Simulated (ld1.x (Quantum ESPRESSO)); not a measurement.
**Pseudopotential generation for Ac (Z = 89): TM, PBE, fully relativistic.**

| Quantity | Value |
| --- | --- |
| Element | actinium |
| Generator | ld1.x (Quantum ESPRESSO) 7.5 |
| Type | norm-conserving Troullier–Martins (Kleinman–Bylander form) |
| Functional | PBE |
| Relativity | fully relativistic |
| Frozen core | [Xe] 4f14 5d10 |
| Valence charge | 11 |
| Reference configuration | 5f0 6s2 6p6 6d1 7s1.5 7p0 (charge +0.5) |
| Partial waves | 6s (bound): rc 1.85 bohr; 6p (bound): rc 3.50 bohr; 6d (bound): rc 4.10 bohr; 5f (bound, empty): rc 2.15 bohr |
| Local potential | all-electron potential smoothed inside 1.90 bohr (lloc = -1) |
| Core correction | Bessel-smoothed model core, default radius (core density twice the valence density) |

Open shells are filled in proportion to 2j + 1 (rel_dist='average').

Occupied shells without a wave of their own: 7s. They enter only through the test configuration that unscreens the potential, and ld1.x also counts them in the model core charge.

All-electron outer shells of the reference configuration (PBE, scalar-relativistic, ld1.x):

```tsv
shell	level (eV)	outermost node (bohr)	outermost maximum (bohr)
5p	-177.91	0.43	0.75
5d	-82.90	0.45	0.86
6s	-43.35	0.84	1.45
6p	-22.87	0.95	1.75
7s	-6.24	1.90	3.67
6d	-4.75	1.17	2.62
7p	-3.08	2.38	4.95
5f	-2.65	0.47	1.27
```

Q: Is a potential produced?

A: No. ld1.x (Quantum ESPRESSO) 7.5 stopped with "run_pseudo: Errors in PS-KS equation": the pseudo-atom solver did not find the valence states with the expected number of nodes, which is the usual sign of a ghost state. Before that it printed "Warning: n=2, l=0 expected 1 nodes, found 2".

The calculation behind this lasted 1.5 s of wall time on one thread (processor not recorded).
